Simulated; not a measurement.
Two members of one family ((CdS)n), computed with an electronic-structure code in the gas phase; def2 core potentials for Cd, no spin–orbit coupling. The two geometries come from different levels. Binding counts from free atoms in the multiplicity of their measured ground term, without zero-point energy. The structures are stationary points that may keep the symmetry of their start.

First: (CdS)2 ring (singlet, charge 0, r2SCAN-D4/def2-SVP geometry).

Cartesian coordinates in Å:
```
Cd 1.361 0.262 0.043
S 0.378 -1.832 -0.787
Cd -1.361 -0.262 -0.043
S -0.378 1.832 0.787
```

```tsv
level	HOMO (eV)	LUMO (eV)	gap (eV)	binding per atom (eV)
PBE-D4/def2-SVP	-5.20	-4.09	1.12	1.50
r2SCAN-D4/def2-TZVP	-5.56	-4.01	1.55	1.50
B3LYP-D4/def2-TZVP	-6.19	-3.73	2.46	1.27
r2SCAN0-D4/def2-TZVP	-6.52	-3.35	3.17	1.42
ωB97X-V/def2-TZVP	-8.53	-1.65	6.88	1.47
```

Second: (CdS)6 ring (singlet, charge 0, PBE-D4/def2-SVP geometry).

```xyz
12

Cd    1.4892    0.8864   -2.8398
S     3.4800   -0.3768   -2.9339
Cd    3.3237   -1.0819   -0.6864
S     3.2042   -1.8447    1.5450
Cd    1.9152   -0.0108    2.2778
S     0.6414    1.8376    3.0015
Cd   -1.4217    0.6930    2.9269
S    -3.5098   -0.4055    2.8902
Cd   -3.4062   -0.8781    0.5803
S    -3.3373   -1.4027   -1.7208
Cd   -1.9031    0.3902   -2.2585
S    -0.4755    2.1934   -2.7824
```

Question: Estimate how these quantities change from the first to the second (second minus first).

Answer: 
```json
{"level": "PBE-D4/def2-SVP", "Δ HOMO (eV)": "-0.79", "Δ LUMO (eV)": "0.93", "Δ gap (eV)": "1.72", "Δ binding per atom (eV)": "0.61"}
{"level": "r2SCAN-D4/def2-TZVP", "Δ HOMO (eV)": "-0.73", "Δ LUMO (eV)": "0.94", "Δ gap (eV)": "1.67", "Δ binding per atom (eV)": "0.62"}
{"level": "B3LYP-D4/def2-TZVP", "Δ HOMO (eV)": "-0.70", "Δ LUMO (eV)": "1.05", "Δ gap (eV)": "1.75", "Δ binding per atom (eV)": "0.61"}
{"level": "r2SCAN0-D4/def2-TZVP", "Δ HOMO (eV)": "-0.80", "Δ LUMO (eV)": "0.87", "Δ gap (eV)": "1.67", "Δ binding per atom (eV)": "0.64"}
{"level": "ωB97X-V/def2-TZVP", "Δ HOMO (eV)": "-0.85", "Δ LUMO (eV)": "0.82", "Δ gap (eV)": "1.67", "Δ binding per atom (eV)": "0.65"}
```

Run times: 18 timed runs behind this (inputs of 4 to 12 atoms) needed 1.6 to 65 s of wall time each (median 9.8 s), on 2 threads of AMD EPYC 7R13 or Arm Neoverse V2, plus one NVIDIA H100 GPU for 9 of the runs. Of these: PBE-D4/def2-SVP single point (2 runs, 4 to 12 atoms), 1.6 to 6 s each on 2 threads, plus one NVIDIA H100 GPU for one of the runs; PBE-D4/def2-SVP relaxation (12 atoms), 65 s on one NVIDIA H100 GPU, with 2 threads. Each time covers all that its run computed. The hosts and some GPUs were shared, so the times are rough. The program was a development build.
